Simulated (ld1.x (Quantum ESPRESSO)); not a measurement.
LDA (PZ) ultrasoft dataset for astatine, scalar-relativistic all-electron reference.

ld1.x (Quantum ESPRESSO) 7.5 input, shortened:

```
&input
   title='At', zed=85., rel=1, dft='PZ', iswitch=3,
   config='[Xe] 4f14 5d10 6s2 6p5'
 /
 &inputp
   pseudotype=3, tm=.true., lloc=-1, rcloc=1.25,
   nlcc=.true., rcore=0.95,
   which_augfun='PSQ', rmatch_augfun_nc=.true.
 /
6
6S  1  0   2.00   0.00  1.35  1.75  0.0
6S  1  0   0.00  -0.90  1.35  1.75  0.0
6P  2  1   5.00   0.00  1.60  2.15  0.0
6P  2  1   0.00  -0.05  1.60  2.15  0.0
5D  3  2  10.00   0.00  1.15  1.25  0.0
5D  3  2   0.00  -1.90  1.15  1.25  0.0
 &test
   configts(1)='5d10 6s2 6p5'
 /
```

All-electron outer shells of the reference configuration (LDA (PZ), scalar-relativistic, ld1.x):

| shell | level (eV) | outermost node (bohr) | outermost maximum (bohr) |
| --- | --- | --- | --- |
| 5s | -186.73 | 0.43 | 0.74 |
| 5p | -116.90 | 0.46 | 0.81 |
| 5d | -39.73 | 0.49 | 0.97 |
| 6s | -19.66 | 0.93 | 1.70 |
| 6p | -6.85 | 1.07 | 2.16 |

Question: Does the generator finish with these settings?

Answer: Yes, a potential is produced and its reference levels are reproduced.

Question: Estimate the cutoffs (Ry, on a coarse ladder) from which the occupation-weighted sum of valence levels, in a spherical-Bessel basis at the reference potential, stays within 10 and 1 mRy of its value at 400 Ry.

Answer: 80 Ry and 160 Ry.

Question: Does the potential have ghost states?

Answer: Ghost states, extra bound levels that the all-electron valence spectrum of the same l lacks: s at -292.8 eV, p at -107.4 eV. A true bound ghost makes a file unfit for plane-wave use.

Question: Is the overlap operator S = 1 + Σ q|β⟩⟨β| positive definite (Bessel basis up to 400 Ry)?

Answer: Yes: its lowest eigenvalue is 0.36 (p channel).

Question: Which valence shell sets the plane-wave cutoff?

Answer: 5d: its level needs 80 Ry to come within 1 mRy, against 25 Ry for 6s.

Question: Tests: 5d10 6s2 6p4; 5d10 6s2 6p3; 5d10 6s2 6p2; 5d9 6s2 6p6; 5d10 6s2 6p5.3; 5d9 6s2 6p5; 5d10 6s1 6p6. Which has the largest error in its energy relative to the reference configuration, and how large is it?

Answer: 5d10 6s2 6p2, with -69 meV (all-electron minus pseudo) on +57.61 eV.

The run behind this took 2.5 s (wall time) on one thread (processor not recorded).
